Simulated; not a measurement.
Species: Cf. Configuration: [Rn] 5f8 6d1 7s1 7p2 (not the ground configuration).

Method: Dirac Kohn-Sham, PBE, spin-unpolarised, spherical densities, point nucleus; open shells are shared between the two j in proportion to 2j + 1; computed with a radial shooting solver on a logarithmic mesh with Libxc functionals.

Energy parts (eV):
part                       energy
total                  -900927.39
kinetic                1150949.01
electron-nucleus      -2368661.33
Hartree                 331453.05
exchange-correlation    -14668.13

Orbitals (lengths in bohr, moments of r in powers of bohr; <r^-3> diverges for s and p1/2; r(max) is where P^2 peaks):
| orbital | occ. | eigenvalue (eV) | <r^-3> | r(max) |
|---|---|---|---|---|
| 1s1/2 | 2 | -135468.0 | - | 0.007182 |
| 2s1/2 | 2 | -25936.08 | - | 0.04389 |
| 2p1/2 | 2 | -25045.53 | - | 0.03074 |
| 2p3/2 | 4 | -19772.33 | 44560 | 0.04050 |
| 3s1/2 | 2 | -6687.139 | - | 0.1244 |
| 3p1/2 | 2 | -6284.956 | - | 0.1147 |
| 3p3/2 | 4 | -5049.614 | 11370 | 0.1340 |
| 3d3/2 | 4 | -4434.420 | 2036 | 0.1025 |
| 3d5/2 | 6 | -4193.870 | 1506 | 0.1075 |
| 4s1/2 | 2 | -1775.590 | - | 0.2760 |
| 4p1/2 | 2 | -1591.563 | - | 0.2716 |
| 4p3/2 | 4 | -1259.288 | 3107 | 0.3081 |
| 4d3/2 | 4 | -973.2781 | 529.6 | 0.2949 |
| 4d5/2 | 6 | -913.7515 | 380.3 | 0.3050 |
| 4f5/2 | 6 | -537.0293 | 97.59 | 0.2556 |
| 4f7/2 | 8 | -520.7131 | 90.53 | 0.2600 |
| 5s1/2 | 2 | -415.6498 | - | 0.5641 |
| 5p1/2 | 2 | -340.9702 | - | 0.5770 |
| 5p3/2 | 4 | -256.3413 | 787.9 | 0.6501 |
| 5d3/2 | 4 | -148.0061 | 114.8 | 0.6906 |
| 5d5/2 | 6 | -135.3626 | 81.01 | 0.7135 |
| 5f5/2 | 3.42857 | -17.5029 | 11.44 | 0.8509 |
| 5f7/2 | 4.57143 | -15.6822 | 10.33 | 0.8674 |
| 6s1/2 | 2 | -67.5430 | - | 1.177 |
| 6p1/2 | 2 | -44.8312 | - | 1.271 |
| 6p3/2 | 4 | -30.4531 | 126.4 | 1.468 |
| 6d3/2 | 0.4 | -6.3147 | 8.984 | 1.940 |
| 6d5/2 | 0.6 | -5.3686 | 5.880 | 2.045 |
| 7s1/2 | 1 | -7.4030 | - | 2.920 |
| 7p1/2 | 0.666667 | -3.5187 | - | 3.610 |
| 7p3/2 | 1.33333 | -2.3617 | 10.01 | 4.290 |

The highest occupied level is 7p3/2 at -2.362 eV. The density falls to 0.001 e/bohr^3 at r = 5.65 bohr. Summed over all electrons, <r^2> = 120.0 bohr^2, which gives a Langevin (diamagnetic) susceptibility term of -95.1 x 10^-6 cm^3/mol.

The calculation behind this took 0.33 s (wall time) on one thread (processor not recorded).
